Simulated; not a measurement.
Consider the hydrogenolysis of a Zn–C bond: `F[CH2][Zn][F]` + H₂ → `[F][ZnH]` + `CF`.

Isolated molecules relaxed with PBE0-D4/def2-TZVP; ΔE leaves out vibrations. CCSD(T)/CBS is the MP2 limit (def2-TZVPP, def2-QZVPP) plus CCSD(T) − MP2 in def2-TZVPP, frozen cores. This one scheme is used for every species. Functionals use def2-TZVPP. B3LYP here is the variant with VWN-RPA as its local correlation; programs differ in this. Scalar relativity is left out up to krypton. Each species was taken in one conformer, which may not be the lowest.

| level | ΔE (kJ/mol) | difference from CCSD(T)/CBS |
| --- | --- | --- |
| LDA (SPW92) | -52.0 | 4.9 |
| revPBE-D4 | -48.2 | 8.7 |
| BLYP-D4 | -50.1 | 6.8 |
| r2SCAN-D4 | -55.3 | 1.6 |
| PBE0-D4 | -59.8 | -2.9 |
| B3LYP-D4 | -58.8 | -1.9 |
| r2SCANh-D4 | -58.4 | -1.5 |
| ωB97X-V | -61.1 | -4.2 |
| ωB97M-V | -59.9 | -3.0 |
| PBE0 | -61.9 | -5.0 |
| r2SCAN0 | -63.3 | -6.4 |
| BHLYP | -72.7 | -15.8 |
| RPA@PBE/def2-TZVPP | -62.9 | -6.0 |
| MP2/def2-TZVPP | -57.0 | -0.1 |
| HF/def2-QZVPP | -89.2 | -32.3 |
| SCS-MP2/def2-QZVPP | -59.4 | -2.5 |
| CCSD(T)/CBS | -56.9 | 0 |

Largest T1 diagnostic among the species: 0.018.

At CCSD(T), def2-SVP lies −14.2 kJ/mol from the extrapolated value and def2-TZVPP −5.6 kJ/mol. In def2-TZVPP, CCSD(T) changes the Hartree–Fock value by +27.6 kJ/mol (the triples alone add +4.9 kJ/mol) and MP2 by +33.1 kJ/mol.

Wall times of runs on species here (2 to 6 atoms): CCSD(T)/def2-SVP single point (2 runs), 0.1 to 0.25 s each; CCSD(T)/def2-TZVPP single point (2 runs), 0.1 to 1.5 s each; wB97X-V/def2-TZVPP single point (4 runs), 0.15 to 8 s each; PBE0-D4/def2-TZVP vibrational analysis (4 runs), 0.15 to 56 s each. They ran on 2 threads of AMD EPYC 7R13 or Arm Neoverse V1 (where recorded). Some hosts were shared, so the times are rough. The program was a development build.
